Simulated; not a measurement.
All-electron atom: neutral actinium in [Rn] 6d1 7s2 (the NIST ground configuration). All-electron calculation, non-relativistic Kohn-Sham, LB94 model potential, spin-polarised, spherical densities, point nucleus; open shells are filled with parallel spins first (spin-orbit coupling, left out, can overturn this in heavy ions); relativity is left out, which matters for an element this heavy. Program: a radial shooting solver on a logarithmic mesh with Libxc functionals.

Normalised radial functions P(r) = r R(r), r in bohr:

r         6p down    6p up
0.000919   0.0006   0.0006
0.001266   0.0011   0.0011
0.001743   0.0020   0.0020
0.002419   0.0038   0.0037
0.003332   0.0068   0.0068
0.004625   0.0124   0.0124
0.00637    0.0217   0.0217
0.008842   0.0374   0.0372
0.01218    0.0607   0.0604
0.01677    0.0923   0.0920
0.02328    0.1284   0.1280
0.03206    0.1518   0.1513
0.0445     0.1337   0.1332
0.06129    0.0450   0.0449
0.0844    -0.1030  -0.1026
0.1172    -0.2117  -0.2110
0.1613    -0.1237  -0.1232
0.224      0.1579   0.1573
0.3084     0.3003   0.2992
0.4248     0.0264   0.0262
0.5897    -0.3981  -0.3967
0.812     -0.3349  -0.3335
1.127      0.2779   0.2774
1.552      0.7806   0.7779
2.155      0.7616   0.7602
2.968      0.4150   0.4183
4.087      0.1272   0.1317
5.673      0.0199   0.0212
7.813      0.0015   0.0016
10.85      0.0000   0.0000
14.94      0.0000   0.0000

6p down: eigenvalue -24.229 eV, 4 radial nodes at r = 0.0681, 0.189, 0.433, 0.988 bohr, <r> = 2.00 bohr, 90 % of the charge inside 2.88 bohr. 6p up: eigenvalue -24.073 eV, 4 radial nodes at r = 0.0681, 0.189, 0.433, 0.988 bohr, <r> = 2.01 bohr, 90 % of the charge inside 2.90 bohr.

Run time: the run behind this took 3.8 s of wall time on one thread (processor not recorded).
